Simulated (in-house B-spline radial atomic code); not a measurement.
Orbital energies and mean radii along the 42-electron series, configuration [Kr] 4d6. The effective charge is n√(-2ε), a non-relativistic measure. Computed with a B-spline radial code for spherical atoms: Dirac-Hartree-Fock, average of the configuration, finite nuclei.

For ions that NIST doesn't list, the configuration is carried over from the isoelectronic series.

```csv
ion,Z,energy of 4p3/2 (Eh),mean radius of 4p3/2 (bohr),energy of 3p3/2 (Eh),mean radius of 3p3/2 (bohr),effective charge of 4p3/2
Es57+,99,-146.43,0.28843,-306.59,0.14057,68.452
Fm58+,100,-150.95,0.28446,-315.26,0.1388,69.502
Md59+,101,-155.55,0.28058,-324.06,0.13707,70.552
No60+,102,-160.22,0.27681,-333,0.13537,71.603
Lr61+,103,-164.96,0.27312,-342.06,0.13372,72.655
Rf62+,104,-169.78,0.26953,-351.25,0.13209,73.708
Db63+,105,-174.66,0.26601,-360.57,0.13051,74.761
Sg64+,106,-179.62,0.26259,-370.02,0.12895,75.815
Bh65+,107,-184.65,0.25924,-379.61,0.12743,76.869
Hs66+,108,-189.76,0.25596,-389.32,0.12594,77.924
Mt67+,109,-194.93,0.25277,-399.17,0.12448,78.98
Ds68+,110,-200.19,0.24964,-409.15,0.12304,80.037
Rg69+,111,-205.51,0.24658,-419.27,0.12164,81.095
Cn70+,112,-210.91,0.24359,-429.52,0.12026,82.153
```

(1) How does the screening of 4p3/2 change?

Answers

(1) Z less the effective charge goes from 30.55 at Z = 99 to 29.85 at Z = 112.

Cost: 14 timed runs behind this took 0.54 to 1.1 s of wall time each (median 0.71 s), on one thread (processor not recorded).
